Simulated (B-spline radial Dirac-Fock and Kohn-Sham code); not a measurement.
# Scattering functions of U⁴⁷⁺

System: U⁴⁷⁺ in the configuration [Kr] 4d9.

Input of the calculation (task.json; shells as n, l, electrons):

```json
{"items": [{
  "Z": 92,
  "q": 47,
  "cfg": [[1, 0, 2], [2, 0, 2], [2, 1, 6], [3, 0, 2], [3, 1, 6], [3, 2, 10], [4, 0, 2], [4, 1, 6], [4, 2, 9]],
  "A": 238,
  "rrms": 5.8571,
  "do": ["scatter"],
  "s": [0.0, 0.05, 0.1, 0.15, 0.2, 0.25, 0.3, 0.35, 0.4, 0.45, 0.5, 0.6, 0.7, 0.8, 0.9, 1.0, 1.1, 1.2, 1.4, 1.6, 1.8, 2.0, 2.5, 3.0, 3.5, 4.0, 5.0, 6.0],
  "pz": [0, 0.1, 0.14, 0.21, 0.3, 0.44, 0.64, 0.92, 1.3, 1.9, 2.8, 4.1, 5.9, 8.5, 12.0, 18.0, 26.0, 37.0, 54.0, 78.0, 110.0],
  "hv_scatter": [2000, 8047.8, 17479.3, 20000, 30000, 50000, 100000, 1000000]
}]}
```

Command: `python xray_run.py task.json out`

Level of theory: relativistic Hartree-Fock (Dirac-Fock) wave functions, averaged over the configuration; a radial atomic solver. f₀ is the Fourier transform of the spherical electron density, S the Waller-Hartree incoherent function, and s = sin θ/λ.

```csv
s (Å⁻¹),f₀,S
0,45.000,0.000
0.05,44.956,0.036
0.1,44.826,0.143
0.15,44.611,0.320
0.2,44.311,0.563
0.25,43.932,0.871
0.3,43.474,1.237
0.35,42.944,1.658
0.4,42.344,2.127
0.45,41.681,2.639
0.5,40.960,3.188
0.6,39.369,4.372
0.7,37.619,5.634
0.8,35.764,6.933
0.9,33.853,8.236
1,31.933,9.522
1.1,30.047,10.776
1.2,28.229,11.990
1.4,24.901,14.294
1.6,22.081,16.443
1.8,19.792,18.449
2,17.979,20.312
2.5,14.870,24.280
3,12.675,27.294
3.5,10.708,29.616
4,8.932,31.507
5,6.397,34.481
6,5.129,36.709
```

f₀ starts at the number of electrons, 45, and has fallen to half at s ≈ 1.57 Å⁻¹. The sum of ⟨r²⟩ over the electrons is 2.364 bohr².
